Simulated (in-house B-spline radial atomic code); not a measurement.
Ionising Ra⁶⁺ with different functionals

Computed with an all-electron radial atomic-structure program (B-spline basis): four-component Dirac-Coulomb Hamiltonian, Fermi nucleus of rms radius 5.7211 fm, spin-restricted, spherical fractional occupations for the functionals. The ionisation energy is the difference of two self-consistent energies, [Xe] 4f14 5d10 6s2 6p2 → [Xe] 4f14 5d10 6s2 6p1, without Breit or QED terms; ε is the level of the shell that loses the electron (mean over j). The electron is taken from both j subshells in proportion to 2j + 1, so the result is a j average, not the step between ground levels.

Hybrids are left out here: with spherical fractional occupations of an open shell their exact exchange keeps a self-interaction that integer-occupation calculations don't have.

| method | rung | ΔSCF (eV) | -ε(6p) (eV) |
| --- | --- | --- | --- |
| LDA VWN5 | LDA | 80.05 | 73.97 |
| relativistic LDA | LDA | 79.95 | 73.89 |
| LDA PW92 | LDA | 80.04 | 73.97 |
| LDA exchange-only | LDA | ? | ? |
| PBE | GGA | 79.53 | 73.50 |
| PBEsol | GGA | 79.62 | 73.60 |
| BLYP | GGA | 79.56 | 73.48 |
| RPBE | GGA | 79.36 | 73.35 |
| PW91 | GGA | 79.66 | 73.63 |
| BP86 | GGA | 79.73 | 73.70 |
| AM05 | GGA | ? | ? |
| OLYP | GGA | 79.37 | 73.38 |

Problem. What does LDA exchange-only give?

Solution. ΔSCF 78.51 eV, and -ε(6p) = 72.43 eV.

Problem. What does AM05 give?

Solution. ΔSCF 79.62 eV, and -ε(6p) = 73.59 eV.

Problem. How do they compare with the NIST value?

Solution. NIST lists 82 eV ± 2 (tabulated theory, ground level to ground level). Errors run from -3.49 to -1.95 eV; all lie within about twice that uncertainty, so the table can't rank the methods.

Run times: 12 timed runs behind this took 2 to 2.3 s of wall time each (median 2.1 s), on one thread (processor not recorded).
